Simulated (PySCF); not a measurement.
# Ac⁴³⁺: ionisation energy

Ac⁴³⁺ [Kr] 4d10 (1S) → Ac⁴⁴⁺ [Kr] 4d9 (2D), as a difference of total energies. All numbers are calculated (PySCF 2.14, the spin-free X2C one-electron Hamiltonian (Gaussian nucleus), in an uncontracted even-tempered set (18 s from 5 bohr⁻², ratio 2.5; 14 p from 6.4 bohr⁻², ratio 2.5; 9 d from 6.4 bohr⁻², ratio 2.5; 4 f from 33 bohr⁻², ratio 2.7; 3 g from 49 bohr⁻², ratio 2.7)). Correlated levels: outer shells: [Ar] 3d10 frozen; virtual orbitals above 40 to 60 times the deepest correlated orbital energy dropped. The calculations carry no spin-orbit coupling.

| method | ionisation energy (eV) |
| --- | --- |
| UHF | 2316.8 |
| LDA | 2316.7 |
| PBE | 2316.6 |
| PBE0 | 2317.2 |
| r2SCAN | 2317.8 |
| MP2 (outer shells) | 2317.2 |
| SCS-MP2 (outer shells) | 2317.1 |

A first-order spin-orbit estimate (lowest level to lowest level, LS coupling) adds -17.907 eV.

Breit and QED terms and the two-electron picture change are absent.

For comparison: 2298 ± 4 eV (theoretical estimate listed by NIST; NIST Atomic Spectra Database, ionization energies).
